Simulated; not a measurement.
# What each rung costs, and what it gives

Saddle point of CH$_{9}$BFN, closed shell (CH₅B ([BH2][CH3]) + NH₃ + HF → BNH₄ ([BH2][NH2]) + CH₄ + HF; bonds formed: C2–H7, H5–F8; dative contacts that become bonds: B1–N6; bonds broken: B1–C2, H5–N6, H7–F8), PBE0-D4/def2-TZVP structure:

```xyz
13
angstrom
B -0.2237 -0.8369 0.1201
C 0.8842 0.3650 1.0537
H 0.5019 -1.6070 -0.4433
H -0.8161 -1.2573 1.0744
H -0.4309 0.6494 -1.3524
N -1.1561 -0.1252 -0.9121
H 0.7469 0.5676 -0.1448
F 0.6735 1.3012 -1.3756
H 0.2103 0.9247 1.6958
H 1.7652 0.9960 0.8657
H 1.2820 -0.5173 1.5482
H -1.9724 0.3153 -0.5052
H -1.4648 -0.7757 -1.6246
```

Barriers are electronic and count from the start structure reached by relaxing down the imaginary mode.

Basis: as named in each row; cores frozen in the correlated methods. B3LYP uses VWN-RPA correlation. Extrapolation: Hartree–Fock as exp(−7.88 √X), correlation as X^−2.97.

Times are rough, for one single point on 4 threads of a shared host (Intel Xeon).

The estimate by CCSD(T) at an estimated basis limit (MP2 extrapolated from triple and quadruple zeta, plus CCSD(T) − MP2 in triple zeta) is 32.55 kcal/mol.

| method | basis | time (s) | barrier (kcal/mol) | method less estimate |
| --- | --- | --- | --- | --- |
| HF | STO-3G | under 1 | 80.37 | 47.81 |
| PBE-D4 | STO-3G | 1 | 21.87 | -10.68 |
| SPW92 | def2-SVP | 1 | 14.19 | -18.36 |
| PBE-D4 | def2-SVP | 2 | 21.69 | -10.86 |
| B3LYP-D4 | 6-31G | 2 | 21.99 | -10.56 |
| PBE0-D4 | def2-SVP | 2 | 26.95 | -5.60 |
| SPW92 | def2-TZVPP | 2 | 16.99 | -15.56 |
| PBE-D4 | def2-TZVPP | 4 | 23.91 | -8.64 |
| BLYP-D4 | def2-TZVPP | 4 | 26.31 | -6.24 |
| BHLYP-D4 | def2-TZVPP | 4 | 34.77 | 2.22 |
| PBE0-D4 | def2-TZVPP | 5 | 28.50 | -4.05 |
| wB97M-V | def2-SVP | 5 | 29.26 | -3.30 |
| B3LYP-D4 | def2-TZVPP | 5 | 29.63 | -2.92 |
| CAM-B3LYP-D4 | def2-TZVPP | 6 | 29.80 | -2.76 |
| r2SCAN-D4 | def2-TZVPP | 6 | 26.43 | -6.12 |
| r2SCAN0-D4 | def2-TZVPP | 7 | 29.92 | -2.64 |
| CCSD(T) | def2-SVP | 10 | 35.62 | 3.06 |
| wB97X-V | def2-TZVPP | 10 | 30.99 | -1.57 |
| B97M-V | def2-TZVPP | 11 | 32.63 | 0.07 |
| wB97M-V | def2-TZVPP | 11 | 31.11 | -1.44 |
| B2PLYP | def2-TZVPP | 11 | 31.12 | -1.44 |
| PBE-QIDH | def2-TZVPP | 11 | 31.56 | -1.00 |
| RPA on PBE | def2-TZVPP | 11 | 33.29 | 0.74 |
| MP2 | def2-QZVPP | 53 | 31.14 | -1.41 |
| CCSD(T) | def2-TZVPP | 150 | 33.62 | 1.06 |

All methods are single points on the PBE0-D4 structures.

T1 diagnostic: at most 0.012.

Labels in which every atom is bracketed show which atoms are joined, not bond orders.
